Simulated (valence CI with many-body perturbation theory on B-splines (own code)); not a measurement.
Lr⁷⁰⁺: electric-dipole lines

Level of theory: valence CI with perturbative core correlation (CI+MBPT): five valence electrons over a frozen Dirac-Fock core [Ar] 3d10, radial functions for each j: 11 s, 11 p, 10 d, 8 f, 5 g, 2 h, with the one-electron correlation potential Σ1, the two-electron term Σ2, the three-electron term Σ3, Breit, model QED; selected CI, second order for the rest, scaled by the run's own slope (own B-spline code, finite nucleus).

No measured spectrum was set against this ion. As an estimate, large intervals hold to a few tenths of a per cent, small ones and those within an open d or f shell to about a per cent. Among the levels kept, up to 2200 cm⁻¹ of a level comes from second order outside the variational space, and about a tenth of that is noise between levels of different J, which matters for small intervals.

Lines 101 to 150 of 576 in falling wavelength, among levels below 13630 × 10³ cm⁻¹, chosen from the strongest by gf and those to the six lowest levels. Wavelengths and rates use the calculated energies. Electric multipoles are in the length gauge, E1 and E2 with the static RPA response of the core. Weak lines are less certain than strong ones. Lines between different terms over intervals too small for the method are left out, as are lines whose strength nearly cancels. The highest levels of a list are the least certain.

Levels are named by their leading jj configuration (3d3/2^4 stands for four electrons in 3d with j = 3/2), which in mixed levels can hold well under half, so a name can repeat and another be missing. Letters in brackets count levels of one name in rising energy.

```tsv
λ vac (Å)	Upper	Lower	A (s⁻¹)	S (a.u.)
44.04	(4s 4p1/2^2 4d3/2 4f5/2) J=9/2	(4s 4p1/2^2 4d3/2 4d5/2) J=9/2	6.82e+10	2.88e-02
43.71	(4s^2 4p1/2^2 4f5/2) J=5/2	(4s^2 4p1/2^2 4d5/2) J=5/2	2.40e+10	5.93e-03
43.45	(4s^2 4p1/2 4p3/2 4d3/2) J=5/2 [b]	(4s^2 4p1/2 4p3/2^2) J=5/2	7.54e+09	1.83e-03
42.85	(4s^2 4p1/2 4p3/2 4d3/2) J=3/2 [b]	(4s^2 4p1/2 4p3/2^2) J=5/2	7.02e+09	1.09e-03
42.44	(4s^2 4p1/2 4d3/2 4f7/2) J=9/2 [b]	(4s^2 4p1/2 4p3/2 4f7/2) J=7/2 [a]	5.14e+10	1.94e-02
42.27	(4s^2 4p1/2 4p3/2 4d3/2) J=5/2 [b]	(4s^2 4p1/2 4p3/2^2) J=3/2	7.32e+09	1.64e-03
41.70	(4s^2 4p1/2 4p3/2 4d3/2) J=3/2 [b]	(4s^2 4p1/2 4p3/2^2) J=3/2	2.77e+09	3.97e-04
41.55	(4s^2 4p1/2 4p3/2 4d3/2) J=1/2 [b]	(4s^2 4p1/2 4p3/2^2) J=3/2	4.95e+10	3.51e-03
40.08	(4s^2 4p1/2 4d5/2 4f7/2) J=7/2 [a]	(4s^2 4p1/2 4d5/2^2) J=7/2	1.45e+11	3.67e-02
40.07	(4s^2 4p1/2 4p3/2 4f7/2) J=7/2 [a]	(4s^2 4p1/2 4p3/2 4d5/2) J=5/2 [b]	6.00e+10	1.52e-02
40.03	(4s^2 4p1/2 4p3/2 4f7/2) J=5/2 [a]	(4s^2 4p1/2 4p3/2 4d5/2) J=5/2 [b]	9.34e+10	1.77e-02
40.00	(4s^2 4p1/2 4d5/2 4f7/2) J=9/2 [a]	(4s^2 4p1/2 4d5/2^2) J=9/2	1.45e+11	4.59e-02
39.92	(4s^2 4p1/2 4p3/2 4f7/2) J=7/2 [b]	(4s^2 4p1/2 4p3/2 4d5/2) J=7/2 [b]	8.39e+10	2.11e-02
39.86	(4s 4p1/2^2 4p3/2 4f7/2) J=7/2 [b]	(4s 4p1/2^2 4p3/2 4d5/2) J=5/2 [b]	2.13e+11	5.33e-02
39.76	(4s^2 4p1/2 4p3/2 4f7/2) J=9/2 [b]	(4s^2 4p1/2 4p3/2 4d5/2) J=7/2 [b]	2.02e+11	6.26e-02
39.71	(4s 4p1/2^2 4p3/2 4f7/2) J=3/2	(4s 4p1/2^2 4p3/2 4d5/2) J=1/2	2.89e+11	3.57e-02
39.59	(4s^2 4p1/2 4d3/2 4f7/2) J=7/2 [b]	(4s^2 4p1/2 4p3/2 4f5/2) J=5/2 [c]	1.30e+11	3.18e-02
39.56	(4s^2 4p1/2 4p3/2 4f7/2) J=7/2 [b]	(4s^2 4p1/2 4p3/2 4d5/2) J=5/2 [b]	1.35e+11	3.30e-02
39.25	(4s^2 4p1/2 4p3/2 4f7/2) J=3/2	(4s^2 4p1/2 4p3/2 4d5/2) J=1/2	3.00e+11	3.58e-02
39.23	(4s^2 4p1/2 4p3/2 4f7/2) J=5/2 [b]	(4s^2 4p1/2 4p3/2 4d5/2) J=3/2 [b]	3.08e+11	5.50e-02
39.11	(4s 4p1/2^2 4p3/2 4f7/2) J=7/2 [a]	(4s 4p1/2^2 4p3/2 4d5/2) J=7/2 [a]	1.15e+11	2.72e-02
39.11	(4s 4p1/2^2 4p3/2 4f7/2) J=9/2 [a]	(4s 4p1/2^2 4p3/2 4d5/2) J=7/2 [a]	2.18e+11	6.45e-02
39.09	(4s^2 4p1/2 4d5/2 4f7/2) J=5/2 [a]	(4s^2 4p1/2 4d5/2^2) J=5/2	2.93e+11	5.18e-02
39.04	(4s^2 4p1/2 4d5/2 4f7/2) J=3/2	(4s^2 4p1/2 4d5/2^2) J=3/2	3.23e+11	3.79e-02
38.97	(4s^2 4p1/2 4d3/2 4f7/2) J=5/2 [b]	(4s^2 4p1/2 4p3/2 4f5/2) J=3/2 [b]	1.26e+11	2.21e-02
38.75	(4s 4p1/2^2 4p3/2 4f7/2) J=5/2 [a]	(4s 4p1/2^2 4p3/2 4d5/2) J=3/2 [a]	3.53e+11	6.08e-02
38.65	(4s^2 4p1/2 4d3/2 4f7/2) J=9/2 [a]	(4s^2 4p1/2 4d3/2 4d5/2) J=9/2	7.44e+10	2.12e-02
38.59	(4s 4p1/2^2 4p3/2 4f7/2) J=5/2 [b]	(4s 4p1/2^2 4p3/2 4d5/2) J=3/2 [b]	3.10e+11	5.28e-02
38.44	(4s^2 4p1/2^2 4f7/2) J=7/2	(4s^2 4p1/2^2 4d5/2) J=5/2	5.52e+11	1.24e-01
38.36	(4s^2 4p1/2 4d3/2 4f7/2) J=5/2 [a]	(4s^2 4p1/2 4d3/2 4d5/2) J=3/2 [a]	3.22e+11	5.39e-02
38.33	(4s^2 4p1/2 4d3/2 4f7/2) J=7/2 [a]	(4s^2 4p1/2 4d3/2 4d5/2) J=5/2	3.76e+11	8.37e-02
38.29	(4s^2 4p1/2 4d3/2 4f7/2) J=5/2 [b]	(4s^2 4p1/2 4d3/2 4d5/2) J=3/2 [b]	3.21e+11	5.34e-02
38.28	(4s^2 4p1/2 4p3/2 4f7/2) J=7/2 [a]	(4s^2 4p1/2 4p3/2 4d5/2) J=5/2 [a]	2.93e+11	6.49e-02
38.25	(4s^2 4p1/2 4d5/2 4f7/2) J=7/2 [b]	(4s^2 4p1/2 4d5/2^2) J=5/2	7.80e+11	1.72e-01
38.24	(4s^2 4p1/2 4d3/2 4f7/2) J=3/2	(4s^2 4p1/2 4d3/2 4d5/2) J=1/2	4.08e+11	4.50e-02
38.22	(4s^2 4p1/2 4d5/2 4f7/2) J=5/2 [b]	(4s^2 4p1/2 4d5/2^2) J=5/2	1.60e+11	2.65e-02
38.21	(4s 4p1/2^2 4p3/2 4f7/2) J=7/2 [a]	(4s 4p1/2^2 4p3/2 4d5/2) J=5/2 [a]	3.30e+11	7.28e-02
38.20	(4s^2 4p1/2 4d3/2 4f7/2) J=9/2 [a]	(4s^2 4p1/2 4d3/2 4d5/2) J=7/2	4.07e+11	1.12e-01
38.06	(4s^2 4p1/2 4d5/2 4f7/2) J=5/2 [b]	(4s^2 4p1/2 4d5/2^2) J=3/2	8.58e+11	1.40e-01
38.01	(4s^2 4p1/2 4d3/2 4f7/2) J=7/2 [a]	(4s^2 4p1/2 4d3/2 4d5/2) J=7/2	1.67e+11	3.61e-02
37.95	(4s^2 4p1/2 4d3/2 4f7/2) J=3/2	(4s^2 4p1/2 4d3/2 4d5/2) J=3/2 [a]	2.31e+11	2.49e-02
37.93	(4s^2 4p1/2 4d3/2 4f7/2) J=7/2 [b]	(4s^2 4p1/2 4p3/2 4f5/2) J=5/2 [b]	2.76e+11	5.95e-02
37.92	(4s^2 4p1/2 4d5/2 4f7/2) J=7/2 [b]	(4s^2 4p1/2 4d5/2^2) J=9/2	8.40e+10	1.81e-02
37.88	(4s^2 4p1/2 4p3/2 4f7/2) J=5/2 [a]	(4s^2 4p1/2 4p3/2 4d5/2) J=3/2 [a]	5.59e+11	9.00e-02
37.88	(4s 4p1/2^2 4p3/2 4f7/2) J=7/2 [b]	(4s 4p1/2^2 4p3/2 4d5/2) J=7/2 [b]	7.78e+10	1.67e-02
37.88	(4s^2 4p1/2 4d5/2 4f7/2) J=9/2 [b]	(4s^2 4p1/2 4d5/2^2) J=9/2	7.92e+10	2.12e-02
37.87	(4s^2 4p1/2 4d5/2 4f7/2) J=11/2 [b]	(4s^2 4p1/2 4d5/2^2) J=9/2	1.30e+12	4.19e-01
37.84	(4s^2 4p1/2 4d3/2 4f7/2) J=11/2	(4s^2 4p1/2 4d3/2 4d5/2) J=9/2	3.90e+11	1.25e-01
37.82	(4s^2 4p1/2 4p3/2 4f7/2) J=7/2 [b]	(4s^2 4p1/2 4p3/2 4d5/2) J=5/2 [a]	1.76e+11	3.75e-02
37.79	(4s 4p1/2^2 4p3/2 4f7/2) J=9/2 [b]	(4s 4p1/2^2 4p3/2 4d5/2) J=7/2 [b]	4.39e+11	1.17e-01
```

The calculation behind this needed 5.4 min on one thread of Arm Neoverse V1. The host was shared with other jobs, which can slow a run.
